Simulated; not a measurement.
Reactions of C3H6BI, SMILES `C=CBCI`.

Gas-phase electronic energies from the program, PBE0-D4/def2-TZVP geometries. CBS: MP2 limit from def2 TZ/QZ plus the TZ coupled-cluster correction, frozen cores. This one scheme is used for every species. DFT in def2-TZVPP. B3LYP here is the variant with VWN-RPA as its local correlation; programs differ in this. Triplets are unrestricted, without spin–orbit coupling. def2 core potentials past Kr. For Br, I, Se outer-core shells are correlated without core-valence functions, which leaves a few kJ/mol of doubt a bond. Scalar relativity is left out up to krypton. One conformer a species, not always the lowest. Close contacts that the SMILES don't draw, and that count in the energies: I···B 2.67 Å in `C=CBCI`; I···B 2.50 Å in `BCI`; B···I 2.58 Å in `CC1(I)BC1`.

| reaction | MP2/CBS(def2) (kcal/mol) | B3LYP-D4 (kcal/mol) | CCSD(T)/CBS(def2) (kcal/mol) |
| --- | --- | --- | --- |
| `C=CBCI` + H₂ → `BC=C` + `CI` | 4.7 | 1.2 | 2.5 |
| `C=CBCI` + `C[SiH2]O` → `C=CO[SiH2]C` + `BCI` | 20.7 | 17.9 | 19.6 |
| `C=CBCI` + `FCC=[Se]` → `C=CBC=[Se]` + `FCCI` | 2.3 | 1.7 | 1.6 |
| `C=CBCI` → `C=CBI` + `[CH2]` (triplet) | 93.6 | 88.6 | 90.7 |
| `C=CBCI` + SiH₄ → `C=CBC[SiH3]` + HI | -5.8 | -7.9 | -6.9 |
| `C=CBCI` + HI → `C=CBI` + `CI` | -14.1 | -12.9 | -13.1 |
| `C=CBCI` → `C=C(I)BC` | 1.3 | 0.8 | 1.7 |
| `C=CBCI` → `CC1(I)BC1` | 20.2 | 25.4 | 23.8 |
| `C=CBCI` + HBr → `C=CBBr` + `CI` | -16.2 | -16.5 | -16.1 |
| `C=CBCI` + `[SiH3][SiH3]` → `C=CB[SiH2][SiH3]` + `CI` | 10.8 | 7.9 | 9.1 |

Largest T1 diagnostic: 0.017, for `C=CBC=[Se]`.

Wall-clock times of runs on species here (2 to 14 atoms): PBE0-D4/def2-TZVPP single point (21 runs), 0.05 to 23 s each on 2 to 4 threads, plus one NVIDIA H100 GPU for one of the runs; PBE0-D4/def2-TZVP vibrational analysis (16 runs), 0.15 s to 2.6 min each on 2 to 4 threads. They ran on various AMD EPYC, Arm Neoverse and Intel Xeon processors (where recorded). Some hosts and some GPUs were shared, and the program was a development build.
